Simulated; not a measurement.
Someone meant to run the program with HF/STO-3G on C$_{6}$H$_{4}$Cl, charge +1, singlet, at a GFN2-xTB geometry (a state made from the parent by changing its charge).

The program was given this input:
Input:
```yaml
crystal:
  periodic: [false, false, false]
  atoms:
    - {symbol: Cl, position_ang: [2.21538854, -0.59179109, -0.07399577]}
    - {symbol: C, position_ang: [0.57568193, -0.22849919, -0.01985174]}
    - {symbol: C, position_ang: [-0.53414813, -0.96643647, 0.00858587]}
    - {symbol: C, position_ang: [-1.84875217, -0.83707027, 0.05064389]}
    - {symbol: C, position_ang: [-2.23708185, 0.51831555, 0.07405887]}
    - {symbol: C, position_ang: [-1.23808198, 1.47570333, 0.05090725]}
    - {symbol: C, position_ang: [0.08872126, 1.12867509, 0.00665267]}
    - {symbol: H, position_ang: [-2.57663542, -1.63314657, 0.06669040]}
    - {symbol: H, position_ang: [-3.29046697, 0.75255226, 0.10884933]}
    - {symbol: H, position_ang: [-1.50747463, 2.52443241, 0.06805584]}
    - {symbol: H, position_ang: [0.87493754, 1.87248232, -0.01164834]}
basis:
  gaussian:
    orbitals: STO-3G
hamiltonian:
  xc: hf
total_charge: 2
```

It wrote (shortened):

```
Functional definition: HF
579 factors; integrals over basis functions are off by at most 3.7e-5 eV
mean field evaluation 1: about -18512.6322 eV, gradient 2.6e1 eV
mean field evaluation 2: about -18512.8486 eV, gradient 2.6e1 eV
mean field evaluation 4: about -18515.8059 eV, gradient 3.5e0 eV
mean field evaluation 8: about -18515.9234 eV, gradient 2.4e-1 eV
mean field evaluation 16: about -18224.1927 eV, gradient 1.9e2 eV
mean field evaluation 32: about -18514.8410 eV, gradient 1.1e1 eV
mean field evaluation 64: about -18506.0642 eV, gradient 7.4e0 eV
mean field evaluation 96: about -18508.0124 eV, gradient 1.6e1 eV
mean field evaluation 128: about -18507.6794 eV, gradient 7.9e0 eV
mean field -18515.92429122 eV, -680.4476671580 hartree, gradient 1.3e-5 eV, S^2 0.750000; 2 other end points of the search recorded, 0 dependent functions left out
reference -18515.92429122 eV, -680.4476671580 hartree; 28, 27 occupied and 15, 16 virtual orbitals, 579 factors
Total energy: -18515.92429122 eV, -680.4476671580 hartree
```

What went wrong, and how is it mended?

The charge was typed as 2. The run ends without an error, but with the wrong result: -680.44767 Eh against -680.95625 Eh for the correct input (319.1 kcal/mol). Signs: <S^2> 0.75 in place of 0.00. Mend: total_charge 1.
```diff
   xc: hf
-total_charge: 2
+total_charge: 1
```
